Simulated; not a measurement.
Species: Pu I. Configuration: [Xe] 4f14 5d10 5f6.5 6s1.5 6p6 7s2 (fractional occupations, a model configuration).

Calculated with a radial shooting solver on a logarithmic mesh with Libxc functionals: Dirac Kohn-Sham, BLYP, spin-unpolarised, spherical densities, finite nucleus; open shells fill j = l - 1/2 first; Fermi nuclear charge, rms radius 5.8948 fm.

Energy parts (Ry):
| part | energy |
|---|---|
| total | -59340.4793 |
| kinetic | 73414.8282 |
| electron-nucleus | -153844.0295 |
| Hartree | 22087.7231 |
| exchange-correlation | -999.0012 |

Orbitals (lengths in bohr, moments of r in powers of bohr; <r^-3> diverges for s and p1/2):
orbital  occ.  eigenvalue (Ry)  <r^-3>       <r^4>   <1/r>
1s1/2       2        -8957.874       -   1.750e-07   127.3
2s1/2       2        -1686.717       -  0.00002347   32.35
2p1/2       2        -1629.705       -  0.00001330   32.35
2p3/2       4        -1316.462   38230  0.00002605   23.37
3s1/2       2        -428.5580       -   0.0008336   11.75
3p1/2       2        -402.1403       -   0.0007026   11.66
3p3/2       4        -329.5620    9571    0.001146   9.287
3d3/2       4        -287.2677    1707   0.0007210   9.192
3d5/2       6        -272.7133    1297   0.0008284   8.722
4s1/2       2        -110.3716       -     0.01674   5.039
4p1/2       2        -98.29818       -     0.01692   4.933
4p3/2       4        -79.17027    2555     0.02631   4.116
4d3/2       4        -59.83359   429.5     0.02726   3.938
4d5/2       6        -56.33866   317.3     0.03076   3.773
4f5/2       6        -30.89393   79.38     0.03161   3.515
4f7/2       8        -29.96628   74.08     0.03350   3.453
5s1/2       2        -24.54838       -      0.2947   2.251
5p1/2       2        -19.76835       -      0.3504   2.141
5p3/2       4        -15.12348   617.2      0.5521   1.834
5d3/2       4         -8.09599   86.35      0.9237   1.611
5d5/2       6         -7.40684   62.74       1.060   1.547
5f5/2       6         -0.14243   6.625       23.49  0.9650
5f7/2     0.5         -0.07026   5.858       39.32  0.9253
6s1/2     1.5         -3.54750       -       7.429  0.9382
6p1/2       2         -2.17479       -       12.51  0.8262
6p3/2       4         -1.45453   89.81       23.77  0.6926
7s1/2       2         -0.27612       -       599.9  0.3039

The highest occupied level is 5f7/2 at -0.956 eV. The density falls to 0.001 e/bohr^3 at r = 5.23 bohr. Summed over all electrons, <r^2> = 98.76 bohr^2, which gives a Langevin (diamagnetic) susceptibility term of -78.2 x 10^-6 cm^3/mol. The electron density at the nucleus is 7.246e+06 e/bohr^3.

Time and hardware: the run behind this took 0.28 s (wall time) on one thread (processor not recorded).
